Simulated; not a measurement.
Values are calculated unless marked as measured or tabulated.
Q: The mean radii <r> (bohr) of the occupied orbitals of an atom or ion are listed with their occupations. Code: a radial shooting solver on a logarithmic mesh with Libxc functionals. Model: Dirac Kohn-Sham, PBEsol, spin-unpolarised, spherical densities, finite nucleus; Fermi nuclear charge, rms radius of each element as measured or else 0.836 A^(1/3) + 0.57 fm.

orbital  occ.      <r>
1s1/2       2  0.01107
2s1/2       2  0.04548
2p1/2       2  0.03593
2p3/2       4  0.04810
3s1/2       2   0.1195
3p1/2       2   0.1111
3p3/2       4   0.1328
3d3/2       4   0.1136
3d5/2       6   0.1197
4s1/2       2   0.2571
4p1/2       2   0.2532
4p3/2       4   0.2938
4d3/2       4   0.2862
4d5/2       6   0.2975
4f5/2       6   0.2782
4f7/2       8   0.2835
5s1/2       2   0.5161
5p1/2       2   0.5283
5p3/2       4   0.6119
5d3/2       4   0.6598
5d5/2       6   0.6872
6s1/2       2    1.113
6p1/2       2    1.218
6p3/2       4    1.479
5f5/2       6   0.8874
5f7/2       8   0.9137
7s1/2       1    2.767
6d3/2       2    2.099

Name the element and its charge. Open shells, if any, fill j = l - 1/2 first.

A: Z = 105, dubnium, charge +2: Db2+ in [Rn] 5f14 6d2 7s1. The 1s radius gives Z: for a bare nucleus <r> = (2 gamma + 1)/(2Z) with gamma = sqrt(1 - (Z/c)^2), 0.01088 bohr for Z = 105, and screening makes it slightly larger (0.01107 here). The occupations add up to 103, and the charge is Z minus that.

The run behind this needed 0.22 s of wall time on one thread (processor not recorded).
